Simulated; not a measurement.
```xyz
14

C    -1.386    0.851    0.053
C    -0.246   -0.026   -0.470
Si   -0.277   -1.748    0.257
Sn    1.666    0.922   -0.135
H    -2.363    0.406   -0.163
H    -1.377    1.849   -0.395
H    -1.327    0.981    1.138
H    -0.317   -0.128   -1.559
H    -1.582   -2.418   -0.011
H    -0.091   -1.680    1.733
H     0.813   -2.582   -0.318
H     2.926    0.047   -0.886
H     1.962    1.024    1.545
H     1.597    2.502   -0.787
```

The species carries charge 0 and has multiplicity 1. Sn: def2 effective core potential.

Q: List the r2SCAN/def2-TZVPP orbital energies in eV. (Best estimate.)

A: The calculation gave: Occupied: -1790.74, -273.28, -273.25, -141.23, -136.88, -96.08, -96.08, -96.07, -91.68, -91.68, -91.67, -26.12, -26.12, -26.11, -25.99, -25.98, -19.90, -16.14, -13.39, -12.88, -11.15, -10.64, -9.75, -8.89, -8.47, -8.20, -8.08, -7.77, -6.87. Lowest empty: -0.35, 0.07, 0.27, 0.66, 1.00, 1.03, 1.69, 1.82.
